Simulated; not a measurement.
A set of 12 reactions (ligand exchange), with CCSD(T)/CBS values in kJ/mol:

```tsv
reaction	ΔE
`C[CH2][AlH][SiH3]` + `NB[SeH]` → `[SiH3]NB[SeH]` + `C[CH2][AlH2]`	-34.8
`[OH][Ga]([SH])[SH]` + HBr → `[SH][Ga]([SH])[Br]` + H₂O	-77.7
`CCO[Si](C)(F)F` + `N=C=O` → `C[Si](F)(F)N=C=O` + `CCO`	16.8
`[F][Sb]([F])[SiH3]` + `[CH3][AlH][TeH]` → `[CH3][AlH][Te][SiH3]` + `[F][SbH][F]`	-43.3
`C[O][Ga]([F])[SH]` + `O[SiH3]` → `C[O][Ga]([SH])[O][SiH3]` + H–F	6.4
`[CH3][InH][CH2]F` + `CCO` → `CC[O][InH][CH3]` + `CF`	-85.4
`F[SiH](Cl)C(F)(F)F` + `BCS` → `BCS[SiH](F)Cl` + `FC(F)F`	-134.9
`[SiH3]CBS` + `C=N` → `C=NBC[SiH3]` + H₂S	-9.2
`[SiH3][SiH2][SiH2][GeH2][SiH2][GeH3]` + `BS` → `BS[SiH2][SiH2][SiH3]` + `[GeH3][SiH2][GeH3]`	-17.5
`[Cl][SnH2][GeH3]` + `N[SiH](O)O` → `O[SiH](O)[NH][GeH3]` + `[Cl][SnH3]`	42.9
`CBC(C)N` + H–F → `CC(N)BF` + CH₄	-143.2
`C[Si](C)(C)[Al]([F])[F]` + `[AlH2][SH]` → `[F][Al]([F])[S][AlH2]` + `C[SiH](C)C`	-134.2
```

Isolated molecules relaxed with PBE0-D4/def2-TZVP; ΔE leaves out vibrations. CBS: MP2 limit from def2 TZ/QZ plus the TZ coupled-cluster correction, frozen cores. This one scheme is used for every species. DFT in def2-TZVPP. B3LYP here is the variant with VWN-RPA as its local correlation; programs differ in this. Elements past krypton have def2 core potentials. For Br, Ga, Ge, In, Sb, Se, Sn, Te outer-core shells are correlated without core-valence functions, which leaves a few kJ/mol of doubt a bond. Scalar relativity is left out up to krypton. One conformer a species, not always the lowest. Close contacts that the SMILES don't draw, and that count in the energies: S···B 2.11 Å in `BCS[SiH](F)Cl`; Al···F 1.99 Å in `[F][Al]([F])[S][AlH2]`.

(1) Give the mean, mean absolute and largest difference (level minus CCSD(T)/CBS, kJ/mol) for: PBE-D4, r2SCAN-D4, PBE0-D4, ωB97X-V, B2PLYP, PBE, B3LYP, MP2/def2-TZVPP, SCS-MP2/def2-TZVPP, CCSD(T)/def2-TZVPP, HF/def2-QZVPP, MP2/def2-QZVPP, SCS-MP2/def2-QZVPP, MP2/CBS(def2). (Best estimate.)

The largest T1 diagnostic in the set is 0.018, for `N=C=O` (customary mark 0.02).

CCSD(T)/CBS is a level of theory with its own doubt, and the functionals carry their triple-zeta basis error, so these figures describe this set and don't rank the functionals.

## Answers

(1) The program gave:
```json
{"level": "PBE-D4", "mean": "5.5", "mean absolute": "9.1", "largest": "21.6"}
{"level": "r2SCAN-D4", "mean": "0.5", "mean absolute": "4.8", "largest": "12.2"}
{"level": "PBE0-D4", "mean": "2.8", "mean absolute": "6.7", "largest": "16.3"}
{"level": "ωB97X-V", "mean": "2.1", "mean absolute": "5.4", "largest": "12.3"}
{"level": "B2PLYP", "mean": "0.6", "mean absolute": "6.0", "largest": "-13.3"}
{"level": "PBE", "mean": "6.7", "mean absolute": "10.6", "largest": "22.5"}
{"level": "B3LYP", "mean": "4.0", "mean absolute": "10.9", "largest": "21.5"}
{"level": "MP2/def2-TZVPP", "mean": "-4.3", "mean absolute": "4.7", "largest": "-15.5"}
{"level": "SCS-MP2/def2-TZVPP", "mean": "-3.0", "mean absolute": "4.7", "largest": "-12.6"}
{"level": "CCSD(T)/def2-TZVPP", "mean": "0.1", "mean absolute": "2.7", "largest": "-9.9"}
{"level": "HF/def2-QZVPP", "mean": "-2.3", "mean absolute": "12.5", "largest": "42.3"}
{"level": "MP2/def2-QZVPP", "mean": "-4.5", "mean absolute": "4.8", "largest": "-15.3"}
{"level": "SCS-MP2/def2-QZVPP", "mean": "-3.2", "mean absolute": "4.5", "largest": "-11.6"}
{"level": "MP2/CBS(def2)", "mean": "-4.5", "mean absolute": "5.4", "largest": "-15.7"}
```

Wall-clock times of runs on species here (2 to 20 atoms): PBE-D4/def2-TZVPP single point (46 runs), 0.2 to 4.2 s each on 2 to 6 threads, plus one NVIDIA H100 GPU for 6 of the runs; r2SCAN-D4/def2-TZVPP single point (46 runs), 0.45 to 8.5 s each on 2 to 6 threads, plus one NVIDIA H100 GPU for 6 of the runs; wB97X-V/def2-TZVPP single point (46 runs), 0.4 to 14 s each on 2 to 6 threads, plus one NVIDIA H100 GPU for 6 of the runs; MP2/def2-QZVPP single point (33 runs), 3.7 to 40 s each on 2 to 6 threads, plus one NVIDIA H100 GPU for 8 of the runs; CCSD(T)/def2-TZVPP single point (46 runs), 0.25 s to 15 min each on 2 to 6 threads, plus one NVIDIA H100 GPU for 9 of the runs; PBE0-D4/def2-TZVP vibrational analysis (35 runs), 0.8 s to 5.1 min each on 2 to 4 threads, plus one NVIDIA H100 GPU for 3 of the runs. They ran on various AMD EPYC, Arm Neoverse and Intel Xeon processors (where recorded). Some hosts and some GPUs were shared, so the times are rough. The program was a development build.
